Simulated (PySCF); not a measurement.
W(CS)(CO)5, C6O5SW (singlet state).
Cartesian coordinates in Å at the PBE0-D3(BJ)/def2-SVP level; atoms count from 1:
```
atom  x, y, z in Å
W1     0.0045   -0.0039   -0.0443
C2    -0.0212   -0.0160    1.9781
S3    -0.0471   -0.0250    3.5265
C4     0.0234    0.0110   -2.1491
O5     0.0321    0.0207   -3.2899
C6     2.0794   -0.0009    0.0045
O7     3.2197    0.0002    0.0526
C8    -2.0708   -0.0087   -0.0420
O9    -3.2120   -0.0127   -0.0216
C10    0.0012    2.0711   -0.0045
O11   -0.0017    3.2117    0.0385
C12    0.0095   -2.0793   -0.0287
O13    0.0137   -3.2203    0.0021
```

The closed-shell ground state was solved at several levels (PySCF, density fitting, gas phase). Atoms past krypton carry effective core potentials; spin–orbit coupling is left out.

```
                        level  basis functions  HOMO (eV)  LUMO (eV)  gap (eV)  dipole (D)
          CAM-B3LYP/def2-SVPD              297      -7.91      -1.55      6.36        0.38
KT2/pcSseg-1 (def2-TZVP on W)              251      -6.29      -3.25      3.04        0.41
```

**Question.** Estimate the row for PBE0/pcSseg-1 (def2-TZVP on W), a basis of 251 functions; the other rows only guide the guess.

**Answer.** HOMO -6.96 eV, LUMO -2.49 eV, gap 4.47 eV, dipole 0.28 D.

**Question.** Over all these levels, which gives the widest orbital gap and which the narrowest?

**Answer.** CAM-B3LYP/def2-SVPD (range-separated hybrid) has the widest, 6.36 eV, and KT2/pcSseg-1 (def2-TZVP on W) (GGA) the narrowest, 3.04 eV. Functional and basis both differ between the two, so the spread mixes both effects.

**Question.** How far do the dipole and the HOMO energy spread over the levels?

**Answer.** The dipole runs from 0.28 to 0.41 D (mean 0.35 D) and the HOMO from -7.91 to -6.29 eV.

Wall times with 13 atoms in the input: KT2/pcSseg-1 W:def2-TZVP NMR shielding, 3 min; PBE0/pcSseg-1 W:def2-TZVP NMR shielding, 3.3 min; TDDFT CAM-B3LYP/def2-SVPD, 19 min. They ran on one thread of AMD EPYC. This isn't a like-for-like benchmark. The hosts were shared, so the times are rough.
